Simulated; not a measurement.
Consider the ligand exchange at a Ge–C bond: `[SiH3][C](=S)[GeH3]` + `O[SiH](O)F` → `O[SiH](F)[O][GeH3]` + `[SiH3]C=S`.

Isolated molecules relaxed with PBE0-D4/def2-TZVP; ΔE leaves out vibrations. CCSD(T)/CBS adds triple-zeta CCSD(T) − MP2 to the extrapolated MP2 energy (def2 sets, frozen cores). This one scheme is used for every species. Functionals use def2-TZVPP. For Ge outer-core shells are correlated without core-valence functions, which leaves a few kJ/mol of doubt a bond. Scalar relativity is left out up to krypton. One conformer a species, not always the lowest.

`[SiH3][C](=S)[GeH3]`:

```xyz
10

Si    0.057   -1.124    1.285
C     0.613    0.296    0.169
S     2.032    0.998    0.507
Ge   -0.429    0.949   -1.378
H     0.052   -0.648    2.690
H    -1.305   -1.592    0.911
H     1.019   -2.243    1.127
H    -0.674    2.450   -1.180
H    -1.771    0.202   -1.487
H     0.406    0.712   -2.644
```

`O[SiH](O)F`:

```xyz
7

O     0.557    1.216    0.246
Si    0.017   -0.212   -0.324
O    -0.022   -1.277    0.894
F    -1.432    0.029   -0.945
H     0.345    2.013   -0.240
H     0.848   -0.791   -1.389
H    -0.311   -0.977    1.758
```

`O[SiH](F)[O][GeH3]`:

Z-matrix (Å, degrees):
```
Si
F 1 1.596
O 1 1.604 2 111.1
O 1 1.633 2 108.1 3 118.5
H 1 1.472 2 106.4 3 -119.7
Ge 3 1.786 1 134.6 2 87.5
H 4 0.958 1 118.8 2 42.5
H 6 1.534 3 107.6 1 81.0
H 6 1.535 3 108.6 1 -40.1
H 6 1.532 3 104.9 1 -159.8
```

`[SiH3]C=S`:

Cartesian coordinates in Å:
```
Si -0.553 -0.325 0.479
C 0.761 0.508 -0.577
S 1.205 -0.015 -2.034
H -1.091 -1.504 -0.236
H -1.631 0.661 0.763
H 0.061 -0.724 1.775
H 1.248 1.400 -0.170
```

CCSD(T)/CBS gives -11.4 kcal/mol.

Another level gave -11.3 kcal/mol. Which?
A. HF/def2-TZVPP
B. CCSD/def2-TZVPP
C. PBE0/def2-TZVPP
D. PBE-D4/def2-TZVPP

C. PBE0 -11.3, PBE-D4 -9.5, CCSD/def2-TZVPP -13.4, HF/def2-TZVPP -19.1 kcal/mol.

Largest T1 diagnostic among the species: 0.015.

From PBE to PBE0 (25 % exact exchange), in def2-TZVPP and without D4, ΔE moves by −1.2 kcal/mol. The D4 term adds +0.9 kcal/mol with B3LYP and +0.5 kcal/mol with PBE0; it sums over pairs of atoms, weighted by their polarisabilities, and B3LYP, whose exchange is more repulsive, gets the larger term. In def2-TZVPP, CCSD(T) changes the Hartree–Fock value by +6.7 kcal/mol (the triples alone add +1.1 kcal/mol) and MP2 changes it by +7.8 kcal/mol.

B3LYP here is the variant with VWN-RPA as its local correlation; programs differ in this.

CCSD(T)/CBS has its own doubt, a few kJ/mol and more with outer-core shells, so smaller differences from it don't rank the levels.

Wall times of runs on species here (7 to 10 atoms): PBE-D4/def2-TZVPP single point (4 runs), 1.6 to 3.1 s each on 2 to 4 threads; PBE0-D4/def2-TZVPP single point (4 runs), 1.7 to 4 s each on 2 to 4 threads; PBE0-D4/def2-TZVP relaxation (4 runs), 16 to 46 s each on 2 to 4 threads; PBE0-D4/def2-TZVP vibrational analysis (3 runs), 54 s to 1.8 min each on 2 to 4 threads; CCSD(T)/def2-TZVPP single point (4 runs), 2.9 s to 2.8 min each on 2 to 4 threads, plus one NVIDIA H100 GPU for one of the runs. They ran on Arm Neoverse V1 or Intel Xeon Platinum 8581C (where recorded). Some hosts and some GPUs were shared, and the program was a development build.
